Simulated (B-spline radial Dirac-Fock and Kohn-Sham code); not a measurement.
**Cross section and asymmetry of the 5p3/2 subshell of Cm⁵⁺**

System: Cm⁵⁺, [Rn] 5f5. The computed 5p3/2 threshold is 313.4 eV; without correlation, outer thresholds are uncertain by 1 to 2 eV. With an open shell the threshold is an average over the terms of the final ion.

Method: a relativistic central-field model (Hartree-Slater potential of the initial state, Latter tail, multipole expansion of the photon field, Dirac-Fock thresholds). Computed with a radial finite-basis atomic code. Interchannel coupling and autoionising resonances are not included, so magnitudes near threshold are approximate.

Q: How do σ and β run from threshold to 400 eV kinetic energy?

A: The cross section shows no minimum in this range. It is largest at the lowest energy, 0.257 Mb. β ranges from -0.80 (at 1.5 eV) to 0.51.

| kinetic energy (eV) | σ (Mb) | β |
| --- | --- | --- |
| 1.5 | 0.257 | -0.80 |
| 1.9 | 0.256 | -0.80 |
| 2.3 | 0.256 | -0.80 |
| 2.9 | 0.255 | -0.79 |
| 3.7 | 0.254 | -0.79 |
| 4.6 | 0.253 | -0.79 |
| 5.7 | 0.252 | -0.78 |
| 7.2 | 0.250 | -0.78 |
| 9.0 | 0.248 | -0.77 |
| 11.2 | 0.245 | -0.77 |
| 14.0 | 0.241 | -0.76 |
| 17.5 | 0.237 | -0.74 |
| 21.9 | 0.234 | -0.72 |
| 27.4 | 0.230 | -0.70 |
| 34.2 | 0.224 | -0.67 |
| 42.8 | 0.218 | -0.64 |
| 53.5 | 0.210 | -0.59 |
| 66.9 | 0.202 | -0.53 |
| 83.7 | 0.192 | -0.45 |
| 104.7 | 0.182 | -0.35 |
| 130.9 | 0.170 | -0.24 |
| 163.6 | 0.157 | -0.11 |
| 204.6 | 0.143 | 0.03 |
| 255.8 | 0.129 | 0.18 |
| 319.9 | 0.114 | 0.34 |
| 400.0 | 0.0989 | 0.51 |
